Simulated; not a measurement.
Results of a calculation; reference values are marked as such.
All-electron atom: Rf III in [Rn] 5f14 6d0.5 7s1.5 (fractional occupations, a model configuration).

Code: a radial shooting solver on a logarithmic mesh with Libxc functionals. Model: scalar-relativistic Kohn-Sham, BLYP, spin-unpolarised, spherical densities, point nucleus.

Energy parts (Ry):
total: -77051.1291
kinetic: 97228.5833
electron-nucleus: -201026.5003
Hartree: 27935.5689
exchange-correlation: -1188.7810

Orbitals (lengths in bohr, moments of r in powers of bohr; r(90%) holds 90 % of the orbital's charge):
orbital,occ.,eigenvalue (Ry),r(90%)
1s,2,-11638.28,0.0211
2s,2,-2288.066,0.0739
2p,6,-1795.493,0.0752
3s,2,-600.3461,0.180
3p,6,-467.4864,0.194
3d,10,-375.3318,0.183
4s,2,-164.5431,0.373
4p,6,-121.4855,0.414
4d,10,-86.36480,0.437
4f,14,-51.77597,0.436
5s,2,-39.97976,0.738
5p,6,-26.01745,0.851
5d,10,-13.74573,0.997
5f,14,-2.57688,1.47
6s,2,-7.01009,1.61
6p,6,-3.73658,2.09
6d,0.5,-1.29390,3.44
7s,1.5,-1.46922,4.07

The highest occupied level is 6d at -17.604 eV. The density falls to 0.001 e/bohr^3 at r = 4.18 bohr.

Run time: the calculation behind this took 0.26 s of wall time on one thread (processor not recorded).
